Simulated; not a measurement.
Calculated with an electronic-structure code (gas phase, PBE0-D4/def2-TZVP geometries, no zero-point term in ΔE). CCSD(T)/CBS is the MP2 limit (def2-TZVPP, def2-QZVPP) plus CCSD(T) − MP2 in def2-TZVPP, frozen cores. This one scheme is used for every species. DFT in def2-TZVPP. B3LYP here is the variant with VWN-RPA as its local correlation; programs differ in this. def2 core potentials past Kr. For Hf outer-core shells are correlated without core-valence functions, which leaves a few kJ/mol of doubt a bond. One conformer a species, not always the lowest.

`[NH2][Hf]([OH])([OH])[F]` + CH₃OH → `C[O][Hf]([NH2])([OH])[OH]` + H–F  (ligand exchange at the Hf–F bond)

```
         level  ΔE (kJ/mol)
      B3LYP-D4         51.0
       ωB97X-V         55.4
          PBE0         54.1
         BHLYP         56.3
     CAM-B3LYP         57.4
   HF/def2-SVP         59.6
  MP2/def2-SVP         47.4
MP2/def2-TZVPP         39.4
```

(1) What does CCSD(T)/CBS give? (Best estimate.)

Largest T1 diagnostic among the species: 0.015.

## Answers

(1) Computed: +44.7 kJ/mol. The listed levels differ from it by 6.3, 10.7, 9.4, 11.6, 12.7, 14.9, 2.7, -5.3 kJ/mol.

The D4 term adds −6.1 kJ/mol with B3LYP and −3.7 kJ/mol with PBE0; it sums over pairs of atoms, weighted by their polarisabilities, and B3LYP, whose exchange is more repulsive, gets the larger term. From BLYP to BHLYP (50 % exact exchange), in def2-TZVPP and without D4, ΔE moves by −3.0 kJ/mol.

CCSD(T)/CBS has its own doubt, a few kJ/mol and more with outer-core shells, so smaller differences from it don't rank the levels.

Wall times of runs on species here (2 to 13 atoms): CCSD(T)/def2-SVP single point (4 runs), 0.15 to 12 s each on 2 to 4 threads, plus one NVIDIA H100 GPU for one of the runs; PBE0-D4/def2-TZVP vibrational analysis (4 runs), 1.2 s to 2.5 min each on 2 to 4 threads, plus one NVIDIA H100 GPU for one of the runs. The processor was Arm Neoverse V1 (where recorded). Some hosts and some GPUs were shared, so the times are rough. The program was a development build.
